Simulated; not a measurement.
The curium ion Cm3+, configuration [Rn] 5f7 (the NIST ground configuration). Calculated with a radial shooting solver on a logarithmic mesh with Libxc functionals: non-relativistic Kohn-Sham, revTPSS, spin-polarised, spherical densities, point nucleus; open shells are filled with parallel spins first (spin-orbit coupling, left out, can overturn this in heavy ions); meta-GGA in the generalised Kohn-Sham scheme; relativity is left out, which matters for an element this heavy.

Unscreened Slater integrals over Kohn-Sham orbitals (eV). They are taken over the spin-up orbitals. Empty in this configuration: 6d.

integral     value
F0(5f,5f)   22.485
F2(5f,5f)   11.303
F4(5f,5f)   7.4199
F6(5f,5f)   5.4619
F0(5f,6p)   16.486
F2(5f,6p)   6.8183
G2(5f,6p)   3.7764
G4(5f,6p)   2.9056
F0(5f,6s)   17.767
G3(5f,6s)   4.1128
F0(5f,5d)   25.571
F2(5f,5d)   12.557
F4(5f,5d)   8.2172
G1(5f,5d)   15.262
G3(5f,5d)   9.4861
G5(5f,5d)   6.7879
F0(5f,6d)   13.141
F2(5f,6d)   4.2928
F4(5f,6d)   2.2523
G1(5f,6d)   2.0157
G3(5f,6d)   1.6481
G5(5f,6d)   1.2821
F0(6p,6p)   14.216
F2(6p,6p)   7.8370
F0(6p,6s)   14.897
G1(6p,6s)   10.306
F0(6p,5d)   17.420
F2(6p,5d)   5.4987
G1(6p,5d)   1.3973
G3(6p,5d)   1.4011
F0(6p,6d)   12.030
F2(6p,6d)   6.1314
G1(6p,6d)   7.2009
G3(6p,6d)   4.5347
F0(6s,6s)   15.720
F0(6s,5d)   18.960
G2(6s,5d)   1.9791
F0(6s,6d)   12.386
G2(6s,6d)   4.9171
F0(5d,5d)   30.323
F2(5d,5d)   16.108
F4(5d,5d)   11.004
F0(5d,6d)   13.607
F2(5d,6d)   3.1659
F4(5d,6d)   1.3737
G0(5d,6d)  0.56187
G2(5d,6d)  0.73736
G4(5d,6d)  0.63602
F0(6d,6d)   10.711
F2(6d,6d)   5.7850
F4(6d,6d)   3.8977

Derived for the open shells (J is the average intra-shell exchange parameter used in DFT+U). 5f: F4/F2 = 0.656, F6/F2 = 0.483, J = (286 F2 + 195 F4 + 250 F6)/6435 = 0.9394 eV.

Run time: the calculation behind this needed 0.37 s (wall time) on one thread (processor not recorded).
